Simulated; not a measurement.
Reactions of C2H8SiTe, SMILES `CC[Te][SiH3]`.

Isolated molecules relaxed with PBE0-D4/def2-TZVP; ΔE leaves out vibrations. CCSD(T)/CBS adds triple-zeta CCSD(T) − MP2 to the extrapolated MP2 energy (def2 sets, frozen cores). This one scheme is used for every species. Functionals use def2-TZVPP. B3LYP here is the variant with VWN-RPA as its local correlation; programs differ in this. Elements past krypton have def2 core potentials. For Br, Ga, Ge, I, Te outer-core shells are correlated without core-valence functions, which leaves a few kJ/mol of doubt a bond. Scalar relativity is left out up to krypton. Each species was taken in one conformer, which may not be the lowest.

```tsv
reaction	CCSD/CBS(def2) (kcal/mol)	B3LYP-D4 (kcal/mol)	CCSD(T)/CBS(def2) (kcal/mol)
`CC[Te][SiH3]` + `C[CH2][GeH2][CH3]` → `C[CH2][GeH2][SiH3]` + `CC[Te]C`	15.1	14.3	14.9
`CC[Te][SiH3]` + `OB(O)CI` → `OB(O)[Te][SiH3]` + `CCCI`	-9.9	-9.7	-10.2
`CC[Te][SiH3]` + `NB(O)Cl` → `NB(Cl)O[SiH3]` + `CC[TeH]`	-5.8	-6.1	-4.9
`CC[Te][SiH3]` + `C[SiH3]` → `[SiH3][TeH]` + `CC[SiH2]C`	-6.1	-6.3	-5.5
`CC[Te][SiH3]` + H₂Te → `[SiH3][TeH]` + `CC[TeH]`	-0.1	0.3	0.1
`CC[Te][SiH3]` + `CCl` → `[SiH3][Te]CCl` + ethane	2.9	2.3	2.8
`CC[Te][SiH3]` + `CSS` → `CCSSC` + `[SiH3][TeH]`	-0.5	-1.6	-0.5
`CC[Te][SiH3]` + `[OH][Ga]([OH])[Br]` → `[OH][Ga]([Br])[O][SiH3]` + `CC[TeH]`	-10.0	-10.1	-9.1
`CC[Te][SiH3]` + `[SiH3]C#CS` → `[SiH3]C#CS[SiH3]` + `CC[TeH]`	0.0	-0.7	-0.1
`CC[Te][SiH3]` + `CCF` → `FCC[SiH3]` + `CC[TeH]`	17.0	16.7	17.2
```

Largest T1 diagnostic: 0.013, for `[SiH3]C#CS`.

Wall times of runs on species here (3 to 14 atoms): PBE0-D4/def2-TZVPP single point (25 runs), 0.25 to 8.5 s each on 2 to 4 threads, plus one NVIDIA H100 GPU for one of the runs; PBE0-D4/def2-TZVP vibrational analysis (22 runs), 1.5 s to 5.2 min each on 2 to 4 threads, plus one NVIDIA H100 GPU for one of the runs. They ran on various AMD EPYC, Arm Neoverse and Intel Xeon processors (where recorded). Some hosts and some GPUs were shared, and the program was a development build.
